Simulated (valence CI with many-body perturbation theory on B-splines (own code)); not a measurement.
Bh³⁵⁺ in brief

Level of theory: relativistic CI+MBPT: four valence electrons over a frozen Dirac-Fock core [Xe] 4f14, a basis of 7 s, 7 p, 8 d, 6 f, 4 g, 1 h functions for each j, with the one-electron correlation potential Σ1 (screened to all orders), the two-electron term Σ2, the three-electron term Σ3, Breit, model QED; selected single and double excitations, second order for the rest, scaled by the run's own slope (own B-spline code, finite nucleus).

No measured spectrum was set against this ion. As an estimate, large intervals hold to a few tenths of a per cent, small ones and those within an open d or f shell to about a per cent. Only levels of the ground parity were solved; by the run's estimate the other parity begins above the list, which can be wrong where configurations are misplaced.

Levels are named by their leading jj configuration (3d3/2^4 stands for four electrons in 3d with j = 3/2), which in mixed levels can hold well under half, so a name can repeat and another be missing.

Rates and lifetimes use the calculated energies. Strong lines usually hold to 10 to 20 %, long lifetimes can be off by a factor of two.

Problem. What is the ground level?

Solution. (5d3/2^4) J=0, composition 61 % 5d4 3P + 24 % 5d4 5D + 15 % 5d4 1S.

Problem. What is the ionisation energy?

Solution. 1198.8 eV; NIST lists 1197 ± 5 eV (theoretical).

Problem. Name the longest-lived excited levels whose lifetime is computed, and their main decay.

Solution. (5d3/2^3 5d5/2) J=3 at 32.637 eV lives 48.1 ms, mostly by M1 to (5d3/2^3 5d5/2) J=4. The lifetime of (5d3/2^3 5d5/2) J=4 is too uncertain to give, and may be longer.

Problem. How well does LS coupling describe the low levels?

Solution. Among the lowest 20 levels the leading LS term, summed over configurations, holds 49 % on average. For single configurations the figures are 49 % in LS and 98 % in jj coupling. Terms mix most in the J = 2 level at 31.737 eV, where the leading one holds 27 %.

Cost: the calculation behind this took 61 s (wall time) on one thread of Arm Neoverse V2. The host was shared with other jobs.
